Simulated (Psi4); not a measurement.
C$_{2}$H$_{3}$S (SMILES [CH-]1CS1), charge -1, singlet, at a GFN2-xTB geometry (a gas-phase anion, which may not be bound at this level); M06-2X/aug-cc-pVDZ (Psi4 1.11).

The Psi4 input:
```
memory 2 GB

molecule mol {
-1 1
C    -0.080061   -0.811180   -0.867361
S    -0.019105   -0.027651    0.834769
C    -0.018401    0.667966   -0.832718
H     0.966939   -1.195189   -1.042215
H     0.868718    1.273267   -1.084239
H    -0.939205    1.223615   -1.029387
}

set {
  basis aug-cc-pvdz
  reference rks
  s_tolerance 1e-3
  s_orthogonalization canonical
}

energy('m06-2x')
print_variables()
```

Output, abridged:

```
   => Loading Basis Set <=

    Name: AUG-CC-PVDZ
    Role: ORBITAL
    Keyword: BASIS

         ---------------------------------------------------------
                                   SCF
               by Justin Turney, Rob Parrish, Andy Simmonett
                          and Daniel G. A. Smith
                              RKS Reference
         ---------------------------------------------------------

  ==> Geometry <==

    Molecular point group: c1
    Full point group: C1

    Geometry (in Angstrom), charge = -1, multiplicity = 1:

       Center              X                  Y                   Z               Mass
    ------------   -----------------  -----------------  -----------------  -----------------
         C           -0.064993698989    -0.789301247586    -0.920039727821    12.000000000000
         S           -0.004037698989    -0.005772247586     0.782090272179    31.972071174400
         C           -0.003333698989     0.689844752414    -0.885396727821    12.000000000000
         H            0.982006301011    -1.173310247586    -1.094893727821     1.007825032230
         H            0.883785301011     1.295145752414    -1.136917727821     1.007825032230
         H           -0.924137698989     1.245493752414    -1.082065727821     1.007825032230

  Running in c1 symmetry.

  Rotational constants: A =      0.82265  B =      0.37079  C =      0.27787 [cm^-1]
  Rotational constants: A =  24662.53951  B =  11115.94533  C =   8330.24298 [MHz]
  Nuclear repulsion =   92.063249288871162

  Charge       = -1
  Multiplicity = 1
  Electrons    = 32
  Nalpha       = 16
  Nbeta        = 16

  ==> Algorithm <==

  SCF Algorithm Type is DF.
  DIIS enabled.
  MOM disabled.
  Fractional occupation disabled.
  Guess Type is SAD.
  Energy threshold   = 1.00e-06
  Density threshold  = 1.00e-06
  Integral threshold = 1.00e-12

  ==> Primary Basis <==

  Basis Set: AUG-CC-PVDZ
    Blend: AUG-CC-PVDZ
    Number of shells: 44
    Number of basis functions: 100
    Number of Cartesian functions: 106
    Spherical Harmonics?: true
    Max angular momentum: 2

  ==> DFT Potential <==

   => LibXC <=

    Version 7.1.2
    S. Lehtola, C. Steigemann, M. J. T. Oliveira, and M. A. L. Marques,  SoftwareX 7, 1–5 (2018) (10.1016/j.softx.2017.11.002)

   => Composite Functional: M06-2X <=

    Hybrid M06-2X Meta-GGA XC Functional  (10.1007/s00214-007-0310-x)
    Y. Zhao and D. G. Truhlar,  Theor. Chem. Acc., 120, 215, 2008

    Deriv               =              1
    GGA                 =           TRUE
    Meta                =           TRUE

    Exchange Hybrid     =           TRUE
    MP2 Hybrid          =          FALSE

   => Exchange Functionals <=

    1.0000   XC_HYB_MGGA_X_M06_2X

   => Exact (HF) Exchange <=

    0.5400               HF

   => Correlation Functionals <=

    1.0000   XC_MGGA_C_M06_2X

   => LibXC Density Thresholds  <==

    XC_MGGA_C_M06_2X:  1.00E-12
    XC_HYB_MGGA_X_M06_2X:  1.00E-15

   => Molecular Quadrature <=

    Radial Scheme          =       TREUTLER
    Pruning Scheme         =           NONE
    Nuclear Scheme         =       TREUTLER

    Blocking Scheme        =         OCTREE
    BS radius alpha        =              1
    Pruning alpha          =              1
    Radial Points          =             75
    Spherical Points       =            302
    Total Points           =         131291
    Total Blocks           =           1049
    Max Points             =            256
    Max Functions          =            100
    Weights Tolerance      =       1.00E-15

   => Loading Basis Set <=

    Name: (AUG-CC-PVDZ AUX)
    Role: JKFIT
    Keyword: DF_BASIS_SCF

  ==> Integral Setup <==

  SCF_SUBTYPE=INCORE selected. In-core MEM_DF algorithm will be used.
  Using in-core AOs.

  ==> MemDFJK: Density-Fitted J/K Matrices <==

    J tasked:                   Yes
    K tasked:                   Yes
    wK tasked:                   No
    Algorithm:                 Core
    Schwarz Cutoff:           1E-12
    Mask sparsity (%):       0.0000
    Fitting Condition:        1E-10

   => Auxiliary Basis Set <=

  Basis Set: (AUG-CC-PVDZ AUX)
    Blend: AUG-CC-PVDZ-JKFIT
    Number of shells: 132
    Number of basis functions: 396
    Number of Cartesian functions: 457
    Spherical Harmonics?: true
    Max angular momentum: 3

    Using canonical orthogonalization.
  Minimum eigenvalue in the overlap matrix is 2.3110950835E-04.
  Reciprocal condition number of the overlap matrix is 2.4284444237E-05.
  Overall, 5 of 100 possible MOs eliminated.

  ==> Pre-Iterations <==

  SCF Guess: Superposition of Atomic Densities via on-the-fly atomic UHF (no occupation information).

   -------------------------
    Irrep   Nso     Nmo
   -------------------------
     A        100      95
   -------------------------
    Total     100      95
   -------------------------

  ==> Iterations <==

                           Total Energy        Delta E     RMS |[F,P]|

   @DF-RKS iter SAD:  -475.70480461516087   -4.75705e+02   0.00000e+00
   @DF-RKS iter   1:  -475.74177200524105   -3.69674e-02   8.06939e-03 DIIS/ADIIS
   @DF-RKS iter   2:  -474.33690523720048    1.40487e+00   1.42982e-02 DIIS/ADIIS
   @DF-RKS iter   3:  -476.05492071991040   -1.71802e+00   2.63442e-03 DIIS/ADIIS
   @DF-RKS iter   4:  -476.08975437612833   -3.48337e-02   1.22830e-03 DIIS/ADIIS
   @DF-RKS iter   5:  -476.09740723702294   -7.65286e-03   1.81830e-04 DIIS/ADIIS
   @DF-RKS iter   6:  -476.09761550956983   -2.08273e-04   4.96252e-05 DIIS
   @DF-RKS iter   7:  -476.09763011525257   -1.46057e-05   2.32812e-05 DIIS
   @DF-RKS iter   8:  -476.09763344041255   -3.32516e-06   7.92402e-06 DIIS
   @DF-RKS iter   9:  -476.09763398745167   -5.47039e-07   2.95797e-06 DIIS
   @DF-RKS iter  10:  -476.09763406196413   -7.45125e-08   5.44958e-07 DIIS
  Energy and wave function converged.

  ==> Post-Iterations <==

   Electrons on quadrature grid:
      Ntotal   =   32.0000012183 ; deviation = 1.218e-06

    Orbital Energies [Eh]
    ---------------------

    Doubly Occupied:

[...]
      16A     -0.014642

    Virtual:

[...]
      95A      2.918394

    Final Occupation by Irrep:
              A
    DOCC [    16 ]
    NA   [    16 ]
    NB   [    16 ]

  @DF-RKS Final Energy:  -476.09763406196413

   => Energetics <=

    Nuclear Repulsion Energy =             92.0632492888711624
    One-Electron Energy =                -843.7847625877191149
    Two-Electron Energy =                 293.6313358668863316
    DFT Exchange-Correlation Energy =     -18.0074566300024976
    Empirical Dispersion Energy =           0.0000000000000000
    VV10 Nonlocal Energy =                  0.0000000000000000
    Total Energy =                       -476.0976340619641292

Computation Completed

Properties will be evaluated at   0.000000,   0.000000,   0.000000 [a0]

Properties computed using the SCF density matrix

 Multipole Moments:

 ------------------------------------------------------------------------------------
     Multipole            Electronic (a.u.)      Nuclear  (a.u.)        Total (a.u.)
 ------------------------------------------------------------------------------------

 L = 1.  Multiply by 2.5417464519 to convert [e a0] to [Debye]
 Dipole X            :         -0.3899166            0.8826652            0.4927487
 Dipole Y            :         -0.2589803            1.2816771            1.0226968
 Dipole Z            :          3.3210358           -3.0860202            0.2350156
 Magnitude           :                                                    1.1592853

 ------------------------------------------------------------------------------------

  Variable Map:
  ----------------------------------------------------------------------------
[...]
  Array Variable Map:
  ----------------------------------------------------------------------------
[...]
[...]
```
